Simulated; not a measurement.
A set of 12 reactions (ligand exchange), with CCSD(T)/CBS values in kJ/mol:

```
                                                                              reaction      ΔE
`[CH3][Al]([OH])[AlH2]` + `O[SiH2][AlH2]` → `[AlH2][O][SiH2][AlH2]` + `[CH3][AlH][OH]`  -163.8
                                   `NC[SiH2]F` + `N=C(N)S` → `N=C(S)N[SiH2]F` + CH₃NH₂   -77.8
                    `CS[SiH2][GeH3]` + `[NH2][GeH3]` → `[GeH3][NH][GeH3]` + `CS[SiH3]`    11.9
          `[BH2][Ga]([BH2])[F]` + `N[SiH2][SiH3]` → `BN[SiH2][SiH3]` + `[BH2][GaH][F]`  -154.2
                          `F[Si](F)(Cl)I` + `S[SiH2]Cl` → `F[Si](F)(Cl)S[SiH2]Cl` + HI    13.6
                              `B[AsH]C[SiH3]` + `CC(N)O` → `BNC(C)O` + `[SiH3]C[AsH2]`  -126.9
                             `NC[SiH2]F` + `O[SiH](F)F` → `F[SiH2]O[SiH](F)F` + CH₃NH₂  -134.2
                                                 `[Li][SH]` + CH₃OH → `[Li][O]C` + H₂S    23.9
                    `[SiH3]C[CH2][GeH3]` + `N[SiH3]` → `[SiH3][NH][GeH3]` + `CC[SiH3]`   -25.1
               `[AlH2]/[N]=C\[SeH]` + `C1N[SiH2]1` → `[AlH2][N]1C[SiH2]1` + `N=C[SeH]`   -19.3
                                `BC(C)(C)Cl` + `[AlH2][SH]` → `B[S][AlH2]` + `CC(C)Cl`   -66.2
                           `[OH][SbH][CH2][SiH3]` + NH₃ → `[NH2][SbH][OH]` + `C[SiH3]`    -5.5
```

Calculated with an electronic-structure code (gas phase, PBE0-D4/def2-TZVP geometries, no zero-point term in ΔE). CCSD(T)/CBS is the MP2 limit (def2-TZVPP, def2-QZVPP) plus CCSD(T) − MP2 in def2-TZVPP, frozen cores. This one scheme is used for every species. Functionals use def2-TZVPP. B3LYP here is the variant with VWN-RPA as its local correlation; programs differ in this. Elements past krypton have def2 core potentials. For As, Ga, Ge, I, Li, Sb, Se outer-core shells are correlated without core-valence functions, which leaves a few kJ/mol of doubt a bond. Scalar relativity is left out up to krypton. One conformer a species, not always the lowest. Close contacts that the SMILES don't draw, and that count in the energies: Cl···B 2.09 Å in `BC(C)(C)Cl`.

(1) Give the mean, mean absolute and largest difference (level minus CCSD(T)/CBS, kJ/mol) for: PBE-D4, r2SCAN-D4, PBE0-D4, B3LYP-D4, ωB97X-V, B2PLYP, PBE, r2SCAN, HF/def2-TZVPP, SCS-MP2/def2-TZVPP, CCSD(T)/def2-TZVPP, HF/def2-QZVPP, HF/CBS(def2), MP2/CBS(def2). (Best estimate.)

The largest T1 diagnostic in the set is 0.014, for `[NH2][SbH][OH]` (customary mark 0.02).

CCSD(T)/CBS is a level of theory with its own doubt, and the functionals carry their triple-zeta basis error, so these figures describe this set and don't rank the functionals.

Answers

(1) The program gave:
```json
{"level": "PBE-D4", "mean": "5.8", "mean absolute": "9.4", "largest": "22.5"}
{"level": "r2SCAN-D4", "mean": "0.6", "mean absolute": "4.5", "largest": "9.3"}
{"level": "PBE0-D4", "mean": "3.9", "mean absolute": "5.6", "largest": "16.3"}
{"level": "B3LYP-D4", "mean": "-3.0", "mean absolute": "5.3", "largest": "-12.7"}
{"level": "ωB97X-V", "mean": "-1.4", "mean absolute": "3.0", "largest": "-7.3"}
{"level": "B2PLYP", "mean": "-3.7", "mean absolute": "5.1", "largest": "-9.8"}
{"level": "PBE", "mean": "6.2", "mean absolute": "10.0", "largest": "24.2"}
{"level": "r2SCAN", "mean": "0.8", "mean absolute": "4.4", "largest": "9.7"}
{"level": "HF/def2-TZVPP", "mean": "-9.2", "mean absolute": "12.2", "largest": "-22.4"}
{"level": "SCS-MP2/def2-TZVPP", "mean": "-5.4", "mean absolute": "5.4", "largest": "-13.0"}
{"level": "CCSD(T)/def2-TZVPP", "mean": "-1.7", "mean absolute": "2.2", "largest": "-5.0"}
{"level": "HF/def2-QZVPP", "mean": "-10.1", "mean absolute": "13.2", "largest": "-25.4"}
{"level": "HF/CBS(def2)", "mean": "-10.3", "mean absolute": "13.4", "largest": "-25.8"}
{"level": "MP2/CBS(def2)", "mean": "-1.5", "mean absolute": "2.8", "largest": "-11.9"}
```

Wall times of runs on species here (2 to 14 atoms): PBE-D4/def2-TZVPP single point (46 runs), 0.2 to 6.5 s each on 2 to 4 threads, plus one NVIDIA H100 GPU for 2 of the runs; B3LYP-D4/def2-TZVPP single point (46 runs), 0.25 to 11 s each on 2 to 4 threads, plus one NVIDIA H100 GPU for 2 of the runs; wB97X-V/def2-TZVPP single point (46 runs), 0.45 to 15 s each on 2 to 4 threads, plus one NVIDIA H100 GPU for 2 of the runs; MP2/def2-QZVPP single point (35 runs), 4.9 to 45 s each on 2 to 4 threads, plus one NVIDIA H100 GPU for 2 of the runs; CCSD(T)/def2-QZVPP single point (10 runs), 2.6 to 87 s each on 2 to 4 threads, plus one NVIDIA H100 GPU for 2 of the runs; PBE0-D4/def2-TZVP vibrational analysis (39 runs), 2.9 s to 3.5 min each on 2 to 4 threads. They ran on various AMD EPYC, Arm Neoverse and Intel Xeon processors (where recorded). Some hosts and some GPUs were shared with other jobs. The program was a development build.
